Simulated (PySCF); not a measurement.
Isomers of C11H12, one GFN2-xTB conformer each. Single-point energies are computed at PBE0/pcSseg-1 (PySCF, gas phase, no added dispersion term), electronic only.

| SMILES | GFN2-xTB relative energy (kcal/mol) |
| --- | --- |
| C=C1C[C@]1(C)c1ccccc1 | 7.2 |
| C=CCc1ccccc1C=C | 7.7 |
| C=CC[C@H]1Cc2ccccc21 | 4.1 |
| C=C(C)[C@@H]1Cc2ccccc21 | 0.0 |
| C=CC1=CC=C(C)C(=C)C=C1 | 28.6 |
| C#CC#C[C@@H]1C[C@@H]2CC[C@H]1C2 | 27.5 |

Conformers: `[CH2:1]=[C:2]1[CH2:3][C@:4]1([CH3:5])[c:6]1[cH:7][cH:8][cH:9][cH:10][cH:11]1` with C3–C4–C6–C7 128°; `[CH2:1]=[CH:2][CH2:3][c:4]1[cH:5][cH:6][cH:7][cH:8][c:9]1[CH:10]=[CH2:11]` with C1–C2–C3–C4 -129°, C2–C3–C4–C5 -98°, C8–C9–C10–C11 -36°; `[CH2:1]=[CH:2][CH2:3][C@H:4]1[CH2:5][c:6]2[cH:7][cH:8][cH:9][cH:10][c:11]21` with C1–C2–C3–C4 -118°, C2–C3–C4–C5 73°; `[CH2:1]=[C:2]([CH3:3])[C@@H:4]1[CH2:5][c:6]2[cH:7][cH:8][cH:9][cH:10][c:11]21` with C1–C2–C4–C5 -109°; `[CH2:1]=[CH:2][C:3]1=[CH:4][CH:5]=[C:6]([CH3:7])[C:8](=[CH2:9])[CH:10]=[CH:11]1` with C1–C2–C3–C4 -169°.

Question: What does PBE0/pcSseg-1 give for the same structures?

Answer: 
| SMILES | PBE0/pcSseg-1 E (Eh) | PBE0/pcSseg-1 (kcal/mol) | GFN2-xTB (kcal/mol) | point group |
| --- | --- | --- | --- | --- |
| C=CCc1ccccc1C=C | -425.77673 | 0.0 | 7.7 | C1 |
| C=C(C)[C@@H]1Cc2ccccc21 | -425.77121 | 3.5 | 0.0 | C1 |
| C=CC[C@H]1Cc2ccccc21 | -425.76741 | 5.9 | 4.1 | C1 |
| C=C1C[C@]1(C)c1ccccc1 | -425.76113 | 9.8 | 7.2 | C1 |
| C=CC1=CC=C(C)C(=C)C=C1 | -425.74005 | 23.0 | 28.6 | C1 |
| C#CC#C[C@@H]1C[C@@H]2CC[C@H]1C2 | -425.69594 | 50.7 | 27.5 | C1 |

GFN2-xTB puts C=C(C)[C@@H]1Cc2ccccc21 lowest instead; measured from each level's own lowest isomer, the values differ by up to 23.2 kcal/mol (C#CC#C[C@@H]1C[C@@H]2CC[C@H]1C2: 27.5 against 50.7). As drawn, the lowest has an aromatic ring and a C=C bond outside aromatic rings, which the highest lacks; the highest has a C≡C bond, which the lowest lacks. Neighbours under 2.5 kcal/mol apart (C=C(C)[C@@H]1Cc2ccccc21 and C=CC[C@H]1Cc2ccccc21) can change places with a better method, another conformer or zero-point energy.

Question: Which frontier levels, dipoles and rotational constants go with these structures?

Answer: 
| SMILES | HOMO (eV, PBE0/pcSseg-1) | LUMO (eV) | dipole (D) | A, B, C (MHz) |
| --- | --- | --- | --- | --- |
| C=CCc1ccccc1C=C | -6.66 | -0.85 | 0.23 | 1516, 954.6, 630.6 |
| C=C(C)[C@@H]1Cc2ccccc21 | -6.89 | -0.33 | 0.30 | 2490, 787.3, 698.4 |
| C=CC[C@H]1Cc2ccccc21 | -6.84 | -0.24 | 0.32 | 3089, 621.1, 553.7 |
| C=C1C[C@]1(C)c1ccccc1 | -6.74 | -0.13 | 0.49 | 2209, 811.4, 664.1 |
| C=CC1=CC=C(C)C(=C)C=C1 | -5.65 | -1.65 | 0.64 | 2377, 730.0, 586.9 |
| C#CC#C[C@@H]1C[C@@H]2CC[C@H]1C2 | -7.05 | -0.41 | 1.58 | 2814, 592.3, 572.1 |

Question: As an exercise, what shares would exp(−E/RT) give at 1000 K from these electronic energies alone (no entropy, no degeneracies)?

Answer: RT = 1.987 kcal/mol: C=CCc1ccccc1C=C 81.0 %, C=C(C)[C@@H]1Cc2ccccc21 14.1 %, C=CC[C@H]1Cc2ccccc21 4.3 %, C=C1C[C@]1(C)c1ccccc1 0.6 %, C=CC1=CC=C(C)C(=C)C=C1 under 0.1 %, C#CC#C[C@@H]1C[C@@H]2CC[C@H]1C2 under 0.1 %.

Cost: 6 timed runs behind this (PBE0/pcSseg-1 NMR shielding; inputs of 23 atoms) took 35 s to 3 min of wall time each (median 58 s), on one thread of various AMD EPYC, Arm Neoverse and Intel Xeon processors (where recorded). Some hosts were shared, so the times are rough.
